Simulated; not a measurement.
All-electron atom: Ga IV in [Ar] 3d10 (the NIST ground configuration). All-electron calculation, Dirac Kohn-Sham, BLYP, spin-unpolarised, spherical densities, point nucleus. Program: a radial shooting solver on a logarithmic mesh with Libxc functionals.

Normalised radial functions P(r) = r R(r) (large component), r in bohr:

r,3p1/2
0.002064,0.0024
0.002958,0.0043
0.004207,0.0078
0.006029,0.0143
0.008642,0.0265
0.01239,0.0490
0.01761,0.0880
0.02525,0.1558
0.03618,0.2637
0.05186,0.4155
0.07375,0.5837
0.1057,0.6959
0.1515,0.6008
0.2172,0.1603
0.3113,-0.5629
0.4426,-1.1763
0.6344,-1.2805
0.9093,-0.8706
1.303,-0.3704
1.853,-0.0927
2.656,-0.0105

3p1/2: eigenvalue -134.79 eV, 1 radial node at r = 0.237 bohr, <r> = 0.671 bohr, 90 % of the charge inside 1.04 bohr.

The calculation behind this took 0.09 s (wall time) on one thread (processor not recorded).
